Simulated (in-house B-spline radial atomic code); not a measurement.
Ionisation energies along the 104-electron series, configuration 1s2 2s2 2p6 3s2 3p6 3d10 4s2 4p6 4d10 4f14 5s2 5p6 5d10 5f14 6s2 6p6 6d3/2(4), as differences of self-consistent energies. Dirac energy differences include first-order Breit, QED and recoil terms. NIST's values go from ground level to ground level; the uncertainty of those that are theory runs from under 0.1 % in few-electron ions to several per cent in heavy many-electron ones. Computed with an all-electron radial atomic-structure program (B-spline basis): Dirac-Hartree-Fock, jj configuration that fills j = l - 1/2 first, finite nuclei.

For ions that NIST doesn't list, the configuration is carried over from the isoelectronic series.

A number in brackets counts the electrons of a j subshell.

| ion | configuration after | ionisation energy (eV) | IE/(q+1)² (eV) | -ε less Coulomb ΔSCF (eV) | Breit and QED recoil part (eV) | tabulated value (eV) | tabulated kind | computed minus tabulated (eV) |
| --- | --- | --- | --- | --- | --- | --- | --- | --- |
| Bh3+ | [Rn] 5f14 6d3/2(3) | 35.86 | 2.2412 | 0.63225 | 0.00093207 | 37.3 | semi-empirical | -1.44 |
| Hs4+ | [Rn] 5f14 6d3/2(3) | ? | ? | ? | ? | ? | semi-empirical | ? |
| Mt5+ | [Rn] 5f14 6d3/2(3) | 65.54 | 1.8205 | 0.5928 | -0.012277 | - | - | - |
| Ds6+ | [Rn] 5f14 6d3/2(3) | ? | ? | ? | ? | - | - | - |
| Rg7+ | [Rn] 5f14 6d3/2(3) | 99.93 | 1.5614 | 0.57749 | -0.031352 | - | - | - |
| Cn8+ | [Rn] 5f14 6d3/2(3) | 118.74 | 1.466 | 0.57359 | -0.042893 | - | - | - |
| Fl10+ | [Rn] 5f14 6d3/2(3) | ? | ? | ? | ? | - | - | - |
| Mc11+ | [Rn] 5f14 6d3/2(3) | 181.24 | 1.2586 | 0.5692 | -0.085206 | - | - | - |
| Lv12+ | [Rn] 5f14 6d3/2(3) | 204.02 | 1.2072 | 0.56922 | -0.10188 | - | - | - |
| Ts13+ | [Rn] 5f14 6d3/2(3) | 227.74 | 1.1619 | 0.56971 | -0.11983 | - | - | - |
| Og14+ | [Rn] 5f14 6d3/2(3) | 252.39 | 1.1217 | 0.57058 | -0.13912 | - | - | - |

Task: Fill in the row of Hs4+.

Result: ionisation energy (eV): 50.07; IE/(q+1)² (eV): 2.0027; -ε less Coulomb ΔSCF (eV): 0.60753; Breit and QED recoil part (eV): -0.0048547; tabulated value (eV): 51.2; computed minus tabulated (eV): -1.13.

Task: Fill in the row of Ds6+.

Result: ionisation energy (eV): 82.18; IE/(q+1)² (eV): 1.6772; -ε less Coulomb ΔSCF (eV): 0.58352; Breit and QED recoil part (eV): -0.021128.

Task: Fill in the row of Fl10+.

Result: ionisation energy (eV): 159.42; IE/(q+1)² (eV): 1.3175; -ε less Coulomb ΔSCF (eV): 0.56977; Breit and QED recoil part (eV): -0.069829.

Timing: 22 timed runs behind this needed 1.1 to 2.5 s of wall time each (median 1.7 s), on one thread (processor not recorded).
